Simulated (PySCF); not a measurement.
This PySCF input asks for the NMR shieldings of `CC[P@@](=N)(C(C)=O)C1CC1`, C$_{7}$H$_{14}$NOP; the geometry comes from GFN2-xTB.

```python
import basis_set_exchange as bse
import numpy as np
from pyscf import gto, dft
from pyscf.prop import nmr

atoms = """
C    -1.043480   -2.449620   -0.475551
C    -1.437157   -1.225062    0.337416
P    -0.352576    0.223942   -0.097772
N    -0.425089    0.910275   -1.493020
C    -0.889677    1.487777    1.156832
C    -1.344667    2.780912    0.583133
O    -0.848988    1.203567    2.326027
C     1.269269   -0.287149    0.605893
C     2.443202    0.523252    0.141215
C     2.270913   -0.874914   -0.345101
H    -1.712893   -3.282105   -0.266692
H    -0.026240   -2.756698   -0.239578
H    -1.096201   -2.227759   -1.541249
H    -1.358728   -1.416646    1.408679
H    -2.465472   -0.926140    0.109547
H    -0.226055    0.330186   -2.294628
H    -1.461368    3.542194    1.350420
H    -2.294589    2.607667    0.077641
H    -0.636102    3.085304   -0.184264
H     1.251722   -0.636802    1.629972
H     2.237707    1.320216   -0.561445
H     3.230828    0.744044    0.845634
H     2.934403   -1.643978    0.022591
H     1.969503   -1.012700   -1.375075
"""
names = dict.fromkeys(["C", "P", "N", "O", "H"], "pcSseg-1")
basis = {el: gto.basis.parse(bse.get_basis(n, elements=[el], fmt="nwchem")) for el, n in names.items()}
mol = gto.M(atom=atoms, basis=basis, charge=0, verbose=0)
mf = dft.RKS(mol, xc="PBE0")
mf.grids.level = 2
mf.grids.alignment = dft.numint.BLKSIZE   # the property module wants whole blocks of grid points
mf.conv_tol = 1e-9
mf.kernel()

calc = nmr.RKS(mf)   # GIAO
C = mf.mo_coeff
Co = C[:, mf.mo_occ > 0]
resp = mf.gen_response(singlet=True, hermi=2)
def vind(x):   # induced exchange potential for any number of trial vectors
    d = np.einsum("pi,xij,qj->xpq", C, 2 * x.reshape(-1, C.shape[1], Co.shape[1]), Co, optimize=True)
    return np.einsum("xpq,pi,qj->xij", resp(d - d.transpose(0, 2, 1)), C, Co, optimize=True).ravel()
mo1, _ = nmr.rhf.solve_mo1(calc, with_cphf=vind)
sigma = calc.kernel(mo1)
for i, s in enumerate(sigma):   # ppm
    w = np.linalg.eigvalsh((s + s.T) / 2)
    print("%2d %-2s iso %8.1f  s11 %8.1f  s22 %8.1f  s33 %8.1f" % (i, mol.atom_pure_symbol(i), w.mean(), *w))
```

Question: What does it print?

Answer: 
```
 0 C  iso    179.2  s11    172.6  s22    179.3  s33    185.8
 1 C  iso    156.0  s11    141.5  s22    150.4  s33    176.2
 2 P  iso    314.8  s11    237.6  s22    252.6  s33    454.2
 3 N  iso    253.7  s11    199.3  s22    277.0  s33    285.0
 4 C  iso    -43.0  s11   -118.1  s22    -98.6  s33     87.8
 5 C  iso    153.7  s11    122.2  s22    153.8  s33    185.1
 6 O  iso   -391.7  s11  -1084.5  s22   -453.6  s33    362.9
 7 C  iso    177.6  s11    143.3  s22    163.4  s33    226.2
 8 C  iso    187.1  s11    159.6  s22    180.9  s33    220.8
 9 C  iso    185.3  s11    159.0  s22    183.7  s33    213.2
10 H  iso     30.4  s11     25.2  s22     27.2  s33     38.7
11 H  iso     30.5  s11     24.8  s22     31.4  s33     35.4
12 H  iso     30.7  s11     26.2  s22     29.8  s33     36.1
13 H  iso     29.7  s11     25.6  s22     28.9  s33     34.7
14 H  iso     30.4  s11     25.7  s22     29.4  s33     36.0
15 H  iso     31.5  s11     24.6  s22     28.6  s33     41.3
16 H  iso     29.7  s11     26.4  s22     27.2  s33     35.4
17 H  iso     29.1  s11     25.1  s22     28.9  s33     33.2
18 H  iso     27.7  s11     22.8  s22     28.9  s33     31.4
19 H  iso     30.8  s11     24.0  s22     27.8  s33     40.5
20 H  iso     31.1  s11     24.3  s22     29.7  s33     39.3
21 H  iso     31.3  s11     25.4  s22     26.1  s33     42.6
22 H  iso     31.0  s11     25.6  s22     25.9  s33     41.6
23 H  iso     31.5  s11     25.8  s22     29.5  s33     39.1
```

These numbers come from an equivalent density-fitted implementation of the same equations, which agrees with the script to about 0.01 ppm for H and up to a few tenths of a ppm for heavy atoms, so last digits may differ.

Question: Turn these shieldings into chemical shifts. δ = σ(ref) − σ, references computed at the same level: $^{13}$C (σref 186.93), $^{1}$H (σref 31.72) against TMS; $^{31}$P (σref 318.38) against H3PO4; NH3 for $^{15}$N (σref 267.73); H2O for $^{17}$O (σref 336.08).

Answer: Averaging equivalent atoms: C 4: 229.9; C 5: 33.2; C 1: 30.9; C 7: 9.3; C 0: 7.7; C 9: 1.6; C 8: -0.2; P 2: 3.6; N 3: 14.0; O 6: 727.8; H 16/17/18: 2.91; H 13: 1.98; H 14: 1.35; H 10/11/12: 1.20; H 19: 0.93; H 22: 0.69; H 20: 0.60; H 21: 0.37; H 23: 0.23; H 15: 0.22 ppm. Unscaled 17O shifts of doubly bonded oxygen tend to come out too high, by tens of ppm or more. Experimental scales use liquid or dissolved standards, which lie at an offset from isolated NH3 (liquid NH3: subtract about 20 ppm) and H2O (liquid H2O: subtract about 36 ppm) and H3PO4.

Size and cost of the density-fitted run: 247 basis functions, 63 s wall time on 1 thread of an Arm Neoverse V1, shared host; peak memory 1.2 GiB.
